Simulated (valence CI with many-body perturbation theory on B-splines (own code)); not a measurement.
Lr LXXI: E2, M1 decay

Calculated by configuration interaction combined with many-body perturbation theory (CI+MBPT): five valence electrons over a frozen Dirac-Fock core [Ar] 3d10, radial functions for each j: 11 s, 11 p, 10 d, 8 f, 5 g, 2 h, with the one-electron correlation potential Σ1, the two-electron term Σ2, the three-electron term Σ3, Breit, model QED; selected CI, second order for the rest, scaled by the run's own slope (own B-spline code, finite nucleus).

No measured spectrum was set against this ion. As an estimate, large intervals hold to a few tenths of a per cent, small ones and those within an open d or f shell to about a per cent. Among the levels kept, up to 2200 cm⁻¹ of a level comes from second order outside the variational space, and about a tenth of that is noise between levels of different J, which matters for small intervals.

Lines 1 to 26 of 26 in falling wavelength, among levels below 1689.9 eV, chosen from the decays that carry over 1 % of a level's rate. Wavelengths and rates use the calculated energies. Electric multipoles are in the length gauge, E1 and E2 with the static RPA response of the core. S is in atomic units (e²a₀⁴ for E2 and M2, e²a₀⁶ for E3), for M1 in squared Bohr magnetons. Weak lines are less certain than strong ones. Lines between different terms over intervals too small for the method are left out, as are lines whose strength nearly cancels. The highest levels of a list are the least certain.

Levels are named by their leading jj configuration (3d3/2^4 stands for four electrons in 3d with j = 3/2), which in mixed levels can hold well under half, so a name can repeat and another be missing. Letters in brackets count levels of one name in rising energy.

```
λ vac (Å)                               Upper                               Lower  Type   A (s⁻¹)  S (a.u.)
    110.2      (4s^2 4p1/2 4p3/2 4d5/2) J=9/2      (4s^2 4p1/2 4p3/2 4d3/2) J=7/2    M1  8.19e+06  4.06e+00
    22.28  (4s^2 4p1/2 4p3/2 4d5/2) J=7/2 [a]          (4s^2 4p1/2^2 4d5/2) J=5/2    M1  9.30e+08  3.05e+00
    21.90      (4s^2 4p1/2 4p3/2 4d5/2) J=9/2          (4s^2 4p1/2^2 4d5/2) J=5/2    E2  1.56e+08  7.01e-03
    21.80          (4s^2 4p3/2^2 4d5/2) J=7/2  (4s^2 4p1/2 4p3/2 4d5/2) J=5/2 [a]    M1  7.69e+08  2.36e+00
    21.79  (4s^2 4p1/2 4p3/2 4d3/2) J=5/2 [a]          (4s^2 4p1/2^2 4d3/2) J=3/2    M1  5.03e+08  1.16e+00
    21.76      (4s^2 4p3/2^2 4d5/2) J=5/2 [a]  (4s^2 4p1/2 4p3/2 4d5/2) J=3/2 [b]    M1  5.81e+08  1.33e+00
    21.72  (4s^2 4p1/2 4p3/2 4d3/2) J=1/2 [a]          (4s^2 4p1/2^2 4d3/2) J=3/2    M1  1.02e+09  7.74e-01
    21.71          (4s^2 4p1/2 4p3/2^2) J=3/2          (4s^2 4p1/2^2 4p3/2) J=3/2    M1  1.60e+09  2.43e+00
    21.71          (4s^2 4p1/2 4p3/2^2) J=3/2          (4s^2 4p1/2^2 4p3/2) J=3/2    E2  8.57e+07  1.48e-03
    21.66                (4s^2 4p3/2^3) J=3/2          (4s^2 4p1/2 4p3/2^2) J=1/2    M1  3.95e+08  5.95e-01
    21.45      (4s^2 4p1/2 4p3/2 4d3/2) J=7/2          (4s^2 4p1/2^2 4d3/2) J=3/2    E2  1.80e+08  5.86e-03
    21.41          (4s^2 4p1/2 4p3/2^2) J=5/2          (4s^2 4p1/2^2 4p3/2) J=3/2    E2  3.00e+08  7.23e-03
    21.41          (4s^2 4p1/2 4p3/2^2) J=5/2          (4s^2 4p1/2^2 4p3/2) J=3/2    M1  2.69e+08  5.87e-01
    21.25          (4s^2 4p3/2^2 4d5/2) J=7/2  (4s^2 4p1/2 4p3/2 4d5/2) J=7/2 [a]    M1  5.22e+08  1.48e+00
    21.24                (4s^2 4p3/2^3) J=3/2          (4s^2 4p1/2 4p3/2^2) J=5/2    E2  4.76e+08  7.34e-03
    21.24                (4s^2 4p3/2^3) J=3/2          (4s^2 4p1/2 4p3/2^2) J=5/2    M1  4.18e+08  5.94e-01
    21.00          (4s^2 4p1/2 4p3/2^2) J=1/2          (4s^2 4p1/2^2 4p3/2) J=3/2    M1  8.55e+08  5.87e-01
    21.00          (4s^2 4p1/2 4p3/2^2) J=1/2          (4s^2 4p1/2^2 4p3/2) J=3/2    E2  2.40e+08  1.75e-03
    20.95                (4s^2 4p3/2^3) J=3/2          (4s^2 4p1/2 4p3/2^2) J=3/2    M1  1.68e+09  2.30e+00
    20.78      (4s^2 4p3/2^2 4d5/2) J=5/2 [a]      (4s^2 4p1/2 4p3/2 4d5/2) J=9/2    E2  2.34e+08  4.86e-03
    20.46      (4s^2 4p3/2^2 4d5/2) J=5/2 [a]  (4s^2 4p1/2 4p3/2 4d5/2) J=7/2 [a]    M1  9.02e+08  1.72e+00
    12.20      (4s 4p1/2^2 4d3/2 4f5/2) J=9/2          (4s^2 4p1/2^2 4f5/2) J=5/2    E2  2.63e+09  6.36e-03
    12.10      (4s 4p1/2^2 4p3/2 4d3/2) J=7/2          (4s^2 4p1/2^2 4p3/2) J=3/2    E2  2.81e+09  5.21e-03
    12.07          (4s 4p1/2^2 4d3/2^2) J=5/2          (4s^2 4p1/2^2 4d3/2) J=3/2    E2  5.36e+09  7.37e-03
    11.94          (4s 4p1/2^2 4d3/2^2) J=1/2          (4s^2 4p1/2^2 4d3/2) J=3/2    E2  3.92e+09  1.70e-03
    9.827      (4s^2 4p1/2 4p3/2 4f5/2) J=1/2          (4s^2 4p1/2^2 4p3/2) J=3/2    E2  1.06e+10  1.74e-03
```

Time and hardware: the calculation behind this took 5.4 min of wall time on one thread of Arm Neoverse V1. The host was shared, so the time is rough.
